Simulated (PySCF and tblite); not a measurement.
Values are calculated unless marked as measured or tabulated.
System: C₅H₁₀N₂, numbered as in [H]/[N:7]=[CH:6]\[C:4](=[N:3]\[CH2:2][CH3:1])[CH3:5].

For the planar inversion at N7 (torsion C4–C6–N7–H from 0° to -180°): electronic barrier 31.37 kcal/mol, zero-point change -2.11 kcal/mol, thermal and entropy terms at 298.15 K a further -0.11 kcal/mol (symmetry numbers apart). The minimum is Cs, the saddle Cs. The path came from a restrained scan, a climbing-image band and a saddle search at GFN2-xTB; energies are revPBE/pcSseg-1 + D3(BJ)//GFN2-xTB, thermal terms GFN2-xTB. Rate constants are transition-state-theory values, counting equivalent paths, without tunnelling. Programs: tblite and PySCF.

(1) How many equivalent paths lead out of the minimum?

(2) Work out the rate at 298.15 K.

In real samples N–H and O–H hydrogens exchange between molecules, which also interchanges these forms.

## Answers

(1) 1: the symmetry number of the minimum is 1, that of the saddle displaced along its mode 1.

(2) ΔG‡ = 29.15 kcal/mol; k_B T/h = 6.2×10¹² s⁻¹; exp(−ΔG‡/RT) = 4.3×10⁻²²; times 1 gives k = 2.7×10⁻⁹ s⁻¹.

Timing: the calculation behind this (17 atoms in its input) took 5 min of wall time on one thread of AMD EPYC, with a peak memory of 0.65 GiB. The host was shared with other jobs, which can slow a run.
